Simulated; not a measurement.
Coupled-cluster diagnostics for GaH2(iPr) (C₃H₉Ga).

Geometry of the singlet (PBE0-D4/def2-SVP):

Cartesian coordinates in Å:
```
C -0.254 -0.199 -0.325
C 0.204 -1.329 0.595
C 0.939 0.491 -0.990
Ga -1.329 1.149 0.667
H -2.741 1.647 0.172
H -0.718 1.761 1.991
H -0.897 -0.622 -1.116
H -0.641 -1.884 1.035
H 0.819 -0.951 1.429
H 0.822 -2.063 0.047
H 1.559 -0.237 -1.545
H 0.634 1.267 -1.711
H 1.602 0.969 -0.248
```

Correlated methods freeze 12 core orbitals; core or outer-core shells of Ga are correlated, in sets that lack core-valence functions. Another isomer (singlet) lies 0.88 eV lower at PBE0-D4/def2-TZVP; other spin states weren't run for this one.

**Question.** Estimate the CCSD(T) correlation energy, the shares of MP2 and (T), T1 and the reference's ⟨S²⟩ for: charge 0, singlet, own geometry in def2-SVP; and the rough time on 2 threads of Intel Xeon Platinum 8488C on a shared host.

**Answer.** 
```tsv
state	basis	correlation (eV)	MP2 share (%)	(T) share (%)	T1	⟨S²⟩ (pure)	wall time
charge 0, singlet, own geometry	def2-SVP	-19.735	90.9	3.0	0.010	0.00 (0.00)	11 s
```
Customary marks for T1 are 0.02 (closed shells), 0.045 (open shells) and about 0.05 (3d metals). T1 stays under 0.02 throughout.
